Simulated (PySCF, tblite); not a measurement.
Isomers of C5H10FNSi2. Computed values, GFN2-xTB/tblite, gas phase, harmonic and unscaled. This tight-binding method is rough: wavenumbers can miss measured ones by several per cent, in bad cases by 10 to 20. Modes of hydrogen on silicon can be 10 to 20 % off. One conformer each.

Electronic energies: PBE0/pcSseg-1 single points on the GFN2-xTB geometries (PySCF, gas phase).

| SMILES | electronic energy, lowest = 0 (kJ/mol) |
| --- | --- |
| N#CC1(F)[SiH2]CCC[SiH2]1 | 188.2 |
| N#C[C@@]1([SiH2]F)CCC[SiH2]1 | 0.0 |
| N#C[C@]1(F)CC[SiH2]C[SiH2]1 | 155.9 |
| C[C@H]([SiH3])[SiH2]/C(C#N)=C\F | 252.8 |

Question: How do GFN2-xTB zero-point energies change the relative energies?

Answer: 
```csv
SMILES,ZPE (kJ/mol),of it from modes above 1550 cm⁻¹,electronic (kJ/mol),"with ZPE, lowest = 0 (kJ/mol)",lowest mode (cm⁻¹),rings
N#C[C@@]1([SiH2]F)CCC[SiH2]1,353.8,176.7,0.0,0.0,51,1
N#C[C@]1(F)CC[SiH2]C[SiH2]1,348.2,174.9,155.9,150.3,56,1
N#CC1(F)[SiH2]CCC[SiH2]1,349.7,175.1,188.2,184.0,55,1
C[C@H]([SiH3])[SiH2]/C(C#N)=C\F,335.7,181.3,252.8,234.7,13,0
```

The zero-point energies span 18.1 kJ/mol, from `C[C@H]([SiH3])[SiH2]/C(C#N)=C\F` to `N#C[C@@]1([SiH2]F)CCC[SiH2]1`. The order is unchanged.

Question: And how do the electronic energies of GFN2-xTB itself compare?

Answer: `N#C[C@@]1([SiH2]F)CCC[SiH2]1` 0.0; `N#C[C@]1(F)CC[SiH2]C[SiH2]1` 221.7; `N#CC1(F)[SiH2]CCC[SiH2]1` 224.7; `C[C@H]([SiH3])[SiH2]/C(C#N)=C\F` 287.9 kJ/mol, lowest = 0. Against the energies above, taken from the same isomer `N#C[C@@]1([SiH2]F)CCC[SiH2]1`, the largest difference is 65.8 kJ/mol.

Question: What do entropy and thermal enthalpy add at 298.15 K and 1 bar (rigid rotor, harmonic oscillator, one conformer each)?

Answer: 
```csv
SMILES,point group,symmetry number,S (J/(mol K)),H − H(0) (kJ/mol),ZPE + H − H(0) − TS (kJ/mol)
N#C[C@@]1([SiH2]F)CCC[SiH2]1,C1,1,436.0,32.11,256.0
N#C[C@]1(F)CC[SiH2]C[SiH2]1,C1,1,427.1,31.79,252.7
N#CC1(F)[SiH2]CCC[SiH2]1,Cs,1,429.2,32.11,253.8
```

Not tabulated: `C[C@H]([SiH3])[SiH2]/C(C#N)=C\F` (lowest mode only 13 cm⁻¹).

Wall times with 19 atoms in the input: PBE0/pcSseg-1 NMR shielding in PySCF (4 runs), 28 s to 2.3 min each. They ran on one thread of various AMD EPYC and Intel Xeon processors. Each time covers all that its run computed. The hosts were shared with other jobs.
